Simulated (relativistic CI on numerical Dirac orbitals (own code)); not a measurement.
**Lr⁶²⁺: what numerical and physical settings do to a radial Dirac CI calculation**

Reference input:

```
atom Lr  Z=103  charge=62  electrons=41
nucleus A=266  rms_radius_fm=5.9465
hamiltonian dirac-coulomb  breit=on  qed=on  c_scale=1
orbitals kli  potential=per-configuration
slater_scale 1
correlation none
mixing on
grid step=0.0125 r_max=2.4
scf mixing=0.4 start=green max_iterations=150 tolerance=2e-08 node_fill=0.05
configurations
  [Kr] 4d5
  [Ar] 3d10 4s2 4p5 4d6
end
```

Computed lowest total energy -34483.44671 Ha, first excitation 753162.2 cm⁻¹, 20 SCF steps. Runs with settings changed; * marks those that are bad on purpose (the QED terms keep the true α when c is scaled):

| Changed | Outcome | Lowest level | ΔE (Ha) | First excitation (cm⁻¹) | SCF steps | Message |
| --- | --- | --- | --- | --- | --- | --- |
| SCF mixing 0.05 | converged | 4p6.4d5 2D_5/2 | -2.55e-09 | 753162.2 | 23 |  |
| QED terms off, end of the grid at 1.2 bohr | not converged |  |  |  | 10 | orbital 4s not found |
| speed of light × 1.25 | converged | 4p6.4d5 2D_5/2 | 1800 | 445914.7 | 20 |  |
| speed of light × 0.05 * | not converged |  |  |  | 1 | SCF of 1s2 2s2 2p6 3s2 3p6 3d10 4s2 4p6 4d5 stopped: an orbital could not be found |
| charge 61 * | refused |  |  |  | 0 | configuration [Kr] 4d5 has 41 electrons, the ion has 42 |
